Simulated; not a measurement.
Consider the redistribution: `CO[SiH](F)O[SiH2]F` + `C[Se]C` → `CO[SiH](F)[Se]C` + `CO[SiH2]F`.

Isolated molecules relaxed with PBE0-D4/def2-TZVP; ΔE leaves out vibrations. CBS: MP2 limit from def2 TZ/QZ plus the TZ coupled-cluster correction, frozen cores. Functionals use def2-TZVPP. B3LYP here is the variant with VWN-RPA as its local correlation; programs differ in this. For Se outer-core shells are correlated without core-valence functions, which leaves a few kJ/mol of doubt a bond. Scalar relativity is left out up to krypton. One conformer a species, not always the lowest.

`CO[SiH](F)O[SiH2]F`:

```xyz
13

C    -1.805   -1.019   -0.114
O    -0.515   -1.415   -0.533
Si    0.873   -1.125    0.242
F     2.014   -1.714   -0.682
O     1.139    0.463    0.449
Si    1.037    1.985   -0.098
F    -0.502    2.344   -0.325
H    -2.530   -1.461   -0.798
H    -2.023   -1.373    0.899
H    -1.911    0.069   -0.142
H     0.943   -1.774    1.560
H     1.560    2.894    0.940
H     1.720    2.125   -1.400
```

`C[Se]C`:

```xyz
9

C    -0.141   -1.331    0.563
Se   -1.209    0.276    0.365
C     0.128    1.334   -0.560
H     0.139   -1.724   -0.413
H    -0.758   -2.063    1.082
H     0.749   -1.125    1.158
H     1.010    1.464    0.067
H     0.400    0.862   -1.504
H    -0.317    2.308   -0.759
```

`CO[SiH](F)[Se]C`:

Cartesian coordinates in Å:
```
C -0.128 -2.325 -1.101
O 0.519 -1.130 -1.486
Si 0.292 0.332 -0.823
F 1.208 1.322 -1.664
Se 0.858 0.282 1.357
C -0.067 1.940 1.845
H -1.201 -2.278 -1.315
H 0.308 -3.142 -1.677
H 0.010 -2.529 -0.035
H -1.098 0.833 -0.954
H 0.529 2.800 1.550
H -1.049 1.974 1.377
H -0.181 1.921 2.927
```

`CO[SiH2]F`:

```xyz
9

C     0.026   -0.192    1.362
O    -0.240   -0.725    0.081
Si   -0.028    0.063   -1.321
F    -1.103    1.232   -1.493
H    -0.814    0.417    1.708
H     0.168   -1.023    2.054
H     0.933    0.423    1.363
H    -0.241   -0.919   -2.400
H     1.300    0.723   -1.354
```

| level | ΔE (kJ/mol) | difference from CCSD(T)/CBS |
| --- | --- | --- |
| PBE-D4 | 110.4 | -19.8 |
| r2SCAN-D4 | 125.0 | -5.2 |
| PBE0-D4 | 118.0 | -12.2 |
| B3LYP-D4 | 125.9 | -4.3 |
| ωB97M-V | 127.3 | -2.9 |
| B2PLYP | 130.8 | 0.6 |
| PBE | 110.5 | -19.7 |
| B3LYP | 126.5 | -3.7 |
| MP2/def2-TZVPP | 135.5 | 5.3 |
| SCS-MP2/def2-TZVPP | 136.2 | 6.0 |
| CCSD/def2-TZVPP | 135.7 | 5.5 |
| HF/def2-QZVPP | 144.1 | 13.9 |
| MP2/def2-QZVPP | 134.7 | 4.5 |
| SCS-MP2/def2-QZVPP | 135.8 | 5.6 |
| MP2/CBS(def2) | 132.8 | 2.6 |
| CCSD/CBS(def2) | 133.0 | 2.8 |
| CCSD(T)/CBS | 130.2 | 0 |

Largest T1 diagnostic among the species: 0.012.

In def2-TZVPP, CCSD(T) changes the Hartree–Fock value by −8.9 kJ/mol (the triples alone add −2.8 kJ/mol) and MP2 changes it by −6.3 kJ/mol. From PBE to PBE0 (25 % exact exchange), in def2-TZVPP and without D4, ΔE moves by +7.5 kJ/mol.

CCSD(T)/CBS has its own doubt, a few kJ/mol and more with outer-core shells, so smaller differences from it don't rank the levels.

Wall-clock times of runs on species here (9 to 13 atoms): PBE0-D4/def2-TZVPP single point (4 runs), 2.2 to 3.1 s each on 2 threads, plus one NVIDIA H100 GPU for 2 of the runs; r2SCAN-D4/def2-TZVPP single point (4 runs), 2.7 to 6 s each on 2 threads, plus one NVIDIA H100 GPU for 2 of the runs; B97M-V/def2-TZVPP single point (2 runs), 6 to 11 s each on 2 threads; wB97M-V/def2-TZVPP single point (4 runs), 7 to 13 s each on 2 threads, plus one NVIDIA H100 GPU for 2 of the runs; CCSD(T)/def2-TZVPP single point (4 runs), 12 to 97 s each on 2 threads, plus one NVIDIA H100 GPU for 2 of the runs; PBE0-D4/def2-TZVP vibrational analysis (2 runs), 72 s to 2.1 min each on 2 threads. The processor was AMD EPYC 7R13 (where recorded). Some hosts and some GPUs were shared with other jobs. The program was a development build.
